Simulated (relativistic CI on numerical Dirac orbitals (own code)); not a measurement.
## Sensitivity of the levels of At XLIII to α and to the nuclear radius

Computed by Dirac-Coulomb-Breit CI, KLI orbitals optimised for each configuration, derivatives by finite differences, unscaled Slater integrals, QED left out (own radial code, finite nucleus).

Configurations in the expansion (outside the closed core [Ar] 3d10): 4s²4p⁶4d⁷, 4s²4p⁶4d⁶4f, 4s²4p⁵4d⁸, 4s²4p⁴4d⁹, 4s4p⁶4d⁸, 4p⁶4d⁹, 4s4p⁵4d⁹, 4s²4p⁶4d⁶5s. Levels of other configurations are missing.

With x = (α/α₀)² − 1 an excitation energy changes as ω = ω₀ + qx; K = 2q/ω₀ is the relative enhancement. Terms are leading LS components, so labels can repeat. The field-shift factor is F = δν/δ⟨r²⟩ for the transition from the lowest level.

Lowest level 4s²4p⁶4d⁷ ⁴F9/2.

| Level | ω₀ (cm⁻¹) | q (cm⁻¹) | K | F (GHz/fm²) |
| --- | --- | --- | --- | --- |
| 4s²4p⁶4d⁷ ²P3/2 | 44227 | 1871 | 0.0846 | -1.54 |
| 4s²4p⁶4d⁷ ²D5/2 | 72362 | 8367 | 0.231 | 0.373 |
| 4s²4p⁶4d⁷ ⁴F7/2 | 279393 | 302200 | 2.16 | 15.1 |
| 4s²4p⁶4d⁷ ⁴F9/2 | 309573 | 297000 | 1.92 | 15.2 |
| 4s²4p⁶4d⁷ ⁴P3/2 | 315037 | 303600 | 1.93 | 15.1 |
| 4s²4p⁶4d⁷ ⁴P5/2 | 324370 | 306500 | 1.89 | 15.4 |
| 4s²4p⁶4d⁷ ⁴P1/2 | 328607 | 302300 | 1.84 | 13.6 |
| 4s²4p⁶4d⁷ ²H11/2 | 345578 | 297700 | 1.72 | 16 |
| 4s²4p⁶4d⁷ ²F7/2 | 367293 | 305100 | 1.66 | 15.4 |
| 4s²4p⁶4d⁷ ²F5/2 | 382022 | 296600 | 1.55 | 15.2 |
| 4s²4p⁶4d⁷ ²D3/2 | 449665 | 304400 | 1.35 | 16.4 |
| 4s²4p⁶4d⁷ ⁴F5/2 | 588097 | 600100 | 2.04 | 29.7 |
| 4s²4p⁶4d⁷ ⁴P3/2 | 602233 | 603500 | 2 | 29.2 |

At this charge energies of transitions that change n are usually good to better than 1 %, and those within a shell (Δn = 0) to a few per cent.
